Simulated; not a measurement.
Calculated with an electronic-structure code (gas phase, PBE0-D4/def2-TZVP geometries, no zero-point term in ΔE). CCSD(T)/CBS is the MP2 limit (def2-TZVPP, def2-QZVPP) plus CCSD(T) − MP2 in def2-TZVPP, frozen cores. One conformer a species, not always the lowest. Close contacts that the SMILES don't draw, and that count in the energies: Cl···B 2.09 Å in `BC(C)(C)Cl`; Cl···B 2.13 Å in `BC(C)Cl`.

Reaction (substitution at a C–C bond): `BC(C)(C)Cl` + `OC([SiH3])S` → `CSC(O)[SiH3]` + `BC(C)Cl`

```tsv
species	CCSD(T)/CBS(def2) energy (Eh)
`BC(C)(C)Cl`	-603.53988
`OC([SiH3])S`	-803.66233
`CSC(O)[SiH3]`	-842.92382
`BC(C)Cl`	-564.27298
```

Task: Work out ΔE.

Result: ΔE = (-842.92382) + (-564.27298) − (-603.53988) − (-803.66233) = 0.00541 Eh = +3.4 kcal/mol.

Largest T1 diagnostic among the species: 0.012.

In def2-TZVPP, CCSD(T) changes the Hartree–Fock value by +1.7 kcal/mol (the triples alone add +0.2 kcal/mol) and MP2 changes it by +1.6 kcal/mol.

Wall-clock times of runs on species here: PBE0-D4/def2-TZVP vibrational analysis (2 runs), 3.2 to 4.3 min each. They ran on 2 threads of Arm Neoverse N1 or Arm Neoverse V1. Shared hosts; development build.
